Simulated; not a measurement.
A set of 12 reactions (isomerisation), with CCSD(T)/CBS values in kJ/mol:

```
                                            reaction      ΔE
                                 `CCOBS` → `COB(C)S`   -36.5
                                 `N=CCO` → `C=C(N)O`   -21.0
              `C[SiH](N)[SiH2]O` → `C[SiH2]O[SiH2]N`  -145.9
         `C[SiH]1[NH][AlH]1` → `[AlH2]/[N]=C\[SiH3]`   113.4
                      `C/N=C\[SiH3]` → `C1NC[SiH2]1`    -1.7
                               `CC1CC1=N` → `CCCC#N`  -163.8
                           `C=C1NCO1` → `CC1(O)C=N1`    14.0
                        `FC1CC1(F)F` → `F/C=C/C(F)F`   -68.7
           `NC(F)([SiH3])[SiH3]` → `C[SiH2]N[SiH2]F`  -433.6
`[CH3][Al]([Cl])[O][SiH3]` → `[SiH3]O[CH2][AlH][Cl]`   281.2
               `ClB[CH2][SnH3]` → `B[CH2][SnH2][Cl]`     0.8
                                 `C=C(N)N` → `CNC=N`    12.0
```

Program: an electronic-structure code. Geometries: PBE0-D4/def2-TZVP. ΔE: electronic, gas phase. CCSD(T)/CBS adds triple-zeta CCSD(T) − MP2 to the extrapolated MP2 energy (def2 sets, frozen cores). Double bonds are as drawn, so ΔE can hold a change between cis and trans. Functionals use def2-TZVPP. B3LYP here is the variant with VWN-RPA as its local correlation; programs differ in this. Elements past krypton have def2 core potentials. For Sn outer-core shells are correlated without core-valence functions, which leaves a few kJ/mol of doubt a bond. Each species was taken in one conformer, which may not be the lowest. Close contacts that the SMILES don't draw, and that count in the energies: Si···N 2.31 Å in `C1NC[SiH2]1`.

Problem. Give the mean, mean absolute and largest difference (level minus CCSD(T)/CBS, kJ/mol) for: PBE-D4, r2SCAN-D4, PBE0-D4, ωB97X-V, r2SCAN, PBE0, B3LYP, MP2/def2-TZVPP, SCS-MP2/def2-TZVPP, CCSD(T)/def2-TZVPP, HF/def2-QZVPP, MP2/def2-QZVPP, HF/CBS(def2), CCSD/CBS(def2). (Estimate.)

Solution. Computed: 
```
             level  mean  mean absolute  largest
            PBE-D4   9.9           15.9     47.4
         r2SCAN-D4   5.4            8.6     23.4
           PBE0-D4   8.1           14.1     30.7
           ωB97X-V   3.8            8.8     21.8
            r2SCAN   5.4            8.4     23.1
              PBE0   8.0           13.3     29.5
             B3LYP   2.0            8.3    -22.3
    MP2/def2-TZVPP  -1.2            6.2    -12.6
SCS-MP2/def2-TZVPP  -2.8            6.1    -15.2
CCSD(T)/def2-TZVPP   1.1            3.6      9.3
     HF/def2-QZVPP  -7.3           18.7    -47.2
    MP2/def2-QZVPP  -2.1            6.9    -17.6
      HF/CBS(def2)  -7.4           18.8    -47.2
    CCSD/CBS(def2)  -0.9            2.8     -6.6
```

The largest T1 diagnostic in the set is 0.015, for `[AlH2]/[N]=C\[SiH3]` (customary mark 0.02).

CCSD(T)/CBS is a level of theory with its own doubt, and the functionals carry their triple-zeta basis error, so these figures describe this set and don't rank the functionals.

Wall-clock times of runs on species here (9 to 14 atoms): PBE-D4/def2-TZVPP single point (24 runs), 1.5 to 4 s each; PBE0-D4/def2-TZVPP single point (24 runs), 1.6 to 4.2 s each; wB97X-V/def2-TZVPP single point (24 runs), 4.6 to 12 s each; MP2/def2-QZVPP single point (24 runs), 13 to 36 s each; CCSD(T)/def2-TZVPP single point (24 runs), 31 s to 12 min each; PBE0-D4/def2-TZVP vibrational analysis (16 runs), 81 s to 3.7 min each. They ran on 2 to 4 threads of various AMD EPYC, Arm Neoverse and Intel Xeon processors (where recorded). Some hosts were shared, and the program was a development build.
